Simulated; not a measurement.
Kinetic energies: the exact non-interacting value of the Kohn-Sham orbitals and orbital-free approximations, in hartree. Species: No+ [Rn] 5f14 7s1; Ag+ [Kr] 4d10; As [Ar] 3d10 4s2 4p3. All-electron calculation, non-relativistic Kohn-Sham, LDA (Slater exchange, Perdew-Wang correlation), spin-polarised, spherical densities, point nucleus. Program: a radial shooting solver on a logarithmic mesh with Libxc functionals. Every spin shell is full or empty, so the densities are truly spherical. Functionals are evaluated on that one density, not self-consistently.

functional          No+      Ag+       As
exact           32774.9  5191.56  2230.50
Thomas-Fermi      31380   4911.7   2094.6
von Weizsacker    10681   2199.3   1063.7
TF + vW           42061   7111.0   3158.2
TF + vW/9         32566   5156.1   2212.8
TF + vW/5         33516   5351.6   2307.3
LC94              32787   5195.0   2229.8
APBEK             32792   5197.9   2231.6
revAPBEK          32831   5207.5   2236.7
Perdew 92         32569   5156.5   2213.0
Thakkar           32500   5162.8   2219.0
Pearson           32525   5142.8   2204.4
LKT               37533   6209.9   2731.5
PG1               36475   5992.3   2626.6
DePristo-Kress    32710   5186.9   2227.5
Ernzerhof         32627   5171.0   2220.8

Run times: 3 timed runs behind this took 0.31 to 0.52 s of wall time each, on one thread (processor not recorded).
